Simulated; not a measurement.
Results of a calculation; reference values are marked as such.
Correlation energies from several functionals, in hartree. Species: Fr [Rn] 7s1; Nb18+ [Ar] 3d5; No2+ [Rn] 5f14; Kr [Kr]. Code: a radial shooting solver on a logarithmic mesh with Libxc functionals. Model: non-relativistic Kohn-Sham, LDA (Slater exchange, Perdew-Wang correlation), spin-polarised, spherical densities, point nucleus. Every spin shell is full or empty, so the densities are truly spherical. Functionals are evaluated on that one density, not self-consistently.

PW92: Fr -9.0785; Nb18+ -2.4499; No2+ -10.912; Kr -3.2683
VWN5: Fr -9.1144; Nb18+ -2.4606; No2+ -10.955; Kr -3.2829
PZ: Fr -9.0891; Nb18+ -2.4386; No2+ -10.926; Kr -3.2664
Wigner: Fr -4.6672; Nb18+ -1.1778; No2+ -5.4573; Kr -1.9084
Chachiyo: Fr -8.9818; Nb18+ -2.4113; No2+ -10.803; Kr -3.2207
LYP: Fr -4.7048; Nb18+ -1.1642; No2+ -5.6084; Kr -1.7497
B95: Fr -6.6749; Nb18+ -1.5292; No2+ -8.2394; Kr -2.1110
Tao-Mo: Fr -5.2483; Nb18+ -1.0986; No2+ -6.4657; Kr -1.6838

Timing: 4 timed runs behind this took 0.11 to 0.26 s of wall time each, on one thread (processor not recorded).
